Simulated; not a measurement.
Consider the formal exchange of groups at a Zn–C bond: `CC[C](=O)[ZnH]` + `CCOCN` → `NC[O][ZnH]` + `CCC(=O)CC`.

Isolated molecules relaxed with PBE0-D4/def2-TZVP; ΔE leaves out vibrations. CCSD(T)/CBS is the MP2 limit (def2-TZVPP, def2-QZVPP) plus CCSD(T) − MP2 in def2-TZVPP, frozen cores. Functionals use def2-TZVPP. B3LYP here is the variant with VWN-RPA as its local correlation; programs differ in this. Scalar relativity is left out up to krypton. One conformer a species, not always the lowest.

Task: Is it downhill or uphill in electronic energy at CCSD(T)/CBS, and by how much? (Best estimate.)

Result: Computed: Downhill: ΔE = -131.9 kJ/mol.

Task: What do these levels give: PBE-D4, B3LYP-D4, ωB97X-V, B2PLYP, CCSD(T)/def2-TZVPP, SCS-MP2/def2-QZVPP? (Best estimate.)

Result: the program gave: PBE-D4 -118.3, B3LYP-D4 -122.2, ωB97X-V -128.3, B2PLYP -126.7, CCSD(T)/def2-TZVPP -128.6, SCS-MP2/def2-QZVPP -134.8 kJ/mol.

Largest T1 diagnostic among the species: 0.016.

From PBE to PBE0 (25 % exact exchange), in def2-TZVPP and without D4, ΔE moves by −6.7 kJ/mol. The D4 term adds −3.4 kJ/mol with B3LYP and −1.7 kJ/mol with PBE0; it sums over pairs of atoms, weighted by their polarisabilities, and B3LYP, whose exchange is more repulsive, gets the larger term.

Wall times of runs on species here (9 to 16 atoms): PBE-D4/def2-TZVPP single point (4 runs), 2.2 to 3 s each on 2 to 4 threads, plus one NVIDIA H100 GPU for 2 of the runs; CCSD(T)/def2-TZVPP single point (2 runs), 6 s to 5 min each on 2 to 4 threads, plus one NVIDIA H100 GPU for one of the runs. They ran on AMD EPYC 7R13 or Arm Neoverse V1. The hosts and some GPUs were shared with other jobs. The program was a development build.
